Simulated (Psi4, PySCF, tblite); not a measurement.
Interaction energy of BCl3 ··· F2 (SMILES ClB(Cl)Cl and FF), singlet. Monomers: optimised at B3LYP-D3(BJ) (def2-TZVP), held rigid. Orientation: a higher rigid-body minimum at GFN2-xTB. Only R, the distance of the centres of mass, is varied, so the lowest point isn't the relaxed dimer.

Geometry at R = 5.10 Å (first 4 atoms: monomer A):
```
6

Cl    -1.4146    -1.0219     0.0166
B      0.0000     0.0000    -0.0003
Cl    -0.1776     1.7362     0.0038
Cl     1.5922    -0.7143    -0.0201
F      3.6641    -3.5222    -0.1005
F      4.4162    -2.6624     0.7028
```

Levels: RHF/3-21G = PySCF 2.14.0 with restricted Hartree-Fock/3-21G, no counterpoise correction; RKS-BP86/6-31G* = restricted BP86/6-31G*, spherical d, no counterpoise correction (PySCF 2.14.0); GFN2-xTB (tblite); SAPT0/jun-cc-pVDZ, frozen core (Psi4).

Interaction energies in kcal/mol; the last columns give the difference from SAPT0:

```csv
R / Å,RHF/3-21G,RKS-BP86/6-31G*,GFN2-xTB,SAPT0/jun-cc-pVDZ,RHF/3-21G − SAPT0/jun-cc-pVDZ,RKS-BP86/6-31G* − SAPT0/jun-cc-pVDZ,GFN2-xTB − SAPT0/jun-cc-pVDZ
4.54,-0.27,0.65,0.27,1.48,-1.75,-0.83,-1.21
4.68,-0.67,0.06,-0.10,0.75,-1.42,-0.69,-0.85
4.86,-0.72,-0.27,-0.34,0.26,-0.98,-0.52,-0.59
5.10,-0.48,-0.32,-0.41,-0.01,-0.48,-0.32,-0.40
5.30,-0.28,-0.24,-0.38,-0.08,-0.20,-0.17,-0.31
5.49,-0.14,-0.15,-0.34,-0.09,-0.05,-0.06,-0.25
5.79,-0.04,-0.05,-0.27,-0.09,0.05,0.03,-0.18
6.07,-0.01,-0.02,-0.21,-0.07,0.06,0.05,-0.14
6.59,0.00,0.00,-0.12,-0.04,0.04,0.04,-0.08
7.31,0.00,0.00,-0.06,-0.02,0.02,0.02,-0.04
8.28,0.00,0.00,-0.03,-0.01,0.01,0.01,-0.02
9.62,0.00,0.00,-0.01,0.00,0.00,0.00,-0.01
```

RHF/3-21G is furthest from SAPT0/jun-cc-pVDZ at 4.54 (-1.75 kcal/mol, below); its mean absolute difference over the points is 0.42 kcal/mol.

RKS-BP86/6-31G* is furthest from SAPT0/jun-cc-pVDZ at 4.54 (-0.83 kcal/mol, below); its mean absolute difference over the points is 0.23 kcal/mol.

GFN2-xTB is furthest from SAPT0/jun-cc-pVDZ at 4.54 (-1.21 kcal/mol, below); its mean absolute difference over the points is 0.34 kcal/mol.
